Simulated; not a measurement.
Stepwise reaction of `[NH2][Zn][NH2]` with methanol, as a gas-phase model of exchange steps in deposition or etching. ΔE in kJ/mol; ΔG adds harmonic PBE0-D4 terms to CCSD(T)/CBS, at 1 bar.

Gas-phase electronic energies from the program, PBE0-D4/def2-TZVP geometries. CCSD(T)/CBS is the MP2 limit (def2-TZVPP, def2-QZVPP) plus CCSD(T) − MP2 in def2-TZVPP, frozen cores. This one scheme is used for every species. Functionals use def2-TZVPP. B3LYP here is the variant with VWN-RPA as its local correlation; programs differ in this. Scalar relativity is left out up to krypton. Each species was taken in one conformer, which may not be the lowest.

| step | reaction | PBE-D4 | B3LYP-D4 | ωB97M-V | CCSD(T)/CBS | ΔG(600 K) |
| --- | --- | --- | --- | --- | --- | --- |
| 1 | `[NH2][Zn][NH2]` + CH₃OH → `C[O][Zn][NH2]` + NH₃ | -15.2 | -17.9 | -13.8 | -15.1 | -14.4 |
| 2 | `C[O][Zn][NH2]` + CH₃OH → `C[O][Zn][O]C` + NH₃ | -10.6 | -14.0 | -10.4 | -12.8 | -5.8 |

(1) By hand: ΔE of the 2 steps together at CCSD(T)/CBS.

## Answers

(1) (-15.1) + (-12.8) = -27.9 kJ/mol, or -13.9 kJ/mol a step.

In ΔE the steps differ by no more than 2.3 kJ/mol. All are downhill at CCSD(T)/CBS. ΔG lies between -14.4 and -5.8 kJ/mol a step. PBE-D4 differs from CCSD(T)/CBS by -0.1 to 2.2 kJ/mol a step. Isolated molecules leave out the surface, adducts and barriers. Largest T1 diagnostic: 0.017.

Wall times of runs on species here (4 to 11 atoms): PBE-D4/def2-TZVPP single point (5 runs), 0.8 to 2.7 s each on 2 to 4 threads; CCSD(T)/def2-QZVPP single point (2 runs), 10 to 87 s each on 2 threads. They ran on various AMD EPYC and Arm Neoverse processors (where recorded). Some hosts were shared, so the times are rough. The program was a development build.
